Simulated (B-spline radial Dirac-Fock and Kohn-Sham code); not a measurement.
**Db: scattering cross sections and density moments**

System: the Db atom, configuration [Rn] 5f14 6d3 7s1 7p1 (an excited configuration).

Calculated with a radial atomic solver, using relativistic Hartree-Fock (Dirac-Fock) wave functions, averaged over the configuration.

* Sum of ⟨r⟩: 61.65 bohr
* Sum of ⟨r²⟩: 104.1 bohr²
* Sum of ⟨1/r⟩: 1015.9 per bohr
* Langevin diamagnetic susceptibility: -82.4 × 10⁻⁶ cm³/mol
* Lamb shielding (α²/3)Σ⟨1/r⟩: 18030 ppm

Coherent scattering is the Thomson cross section weighted by f₀², without anomalous dispersion; incoherent scattering is Klein-Nishina weighted by S. The Lamb formula is the non-relativistic shielding expression. Electron correlation is left out.

```
hν (keV)  coherent (b)  incoherent (b)  incoherent per electron (b)
       1          7045           1.624                       0.0155
  8.0478          3487           15.56                        0.148
      10          2924           18.32                        0.175
      20          1466           28.48                        0.271
      30         878.3           34.07                        0.324
     100         142.8           42.08                        0.401
     200         43.85           38.66                        0.368
     500         8.348           29.33                        0.279
```

Incoherent scattering overtakes coherent scattering between 200 and 500 keV.
